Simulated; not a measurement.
Q: These are the eigenvalues of the occupied orbitals of an atom or ion with whole-number occupations (hartree). Method: scalar-relativistic Kohn-Sham, SCAN, spin-polarised, spherical densities, finite nucleus; meta-GGA in the generalised Kohn-Sham scheme; Fermi nuclear charge, rms radius of each element as measured or else 0.836 A^(1/3) + 0.57 fm; computed with a radial shooting solver on a logarithmic mesh with Libxc functionals.

orbital  eigenvalue
1s up     -3750.146
1s down   -3750.136
2s up     -705.6758
2s down   -705.6692
2p up     -600.0984
2p down   -600.0884
3s up     -191.0340
3s down   -191.0264
3p up     -161.1166
3p down   -161.1076
3d up     -132.8629
3d down   -132.8526
4s up     -62.57059
4s down   -62.56047
4p up     -52.66587
4p down   -52.65724
4d up     -41.89225
4d down   -41.87755
4f up     -30.25482
4f down   -30.23266
5s up     -27.76101
5s down   -27.58717
5p up     -24.31239

Which element is it, and in what charge state? The configuration may be excited. Open shells, if any, are filled with parallel spins first.

A: Z = 87, francium, charge +24: Fr24+ in [Kr] 4d10 4f14 5s2 5p1. The list shows which subshells hold electrons but not how many an open one holds; the 1s level, -3750.1 hartree, gives Z - s = 86.6 by -(Z - s)^2/2, which with screening and relativity narrows Z to a few neighbours, and the depths of the outer levels then fix element, charge and occupations together.

The run behind this needed 0.24 s of wall time on one thread (processor not recorded).
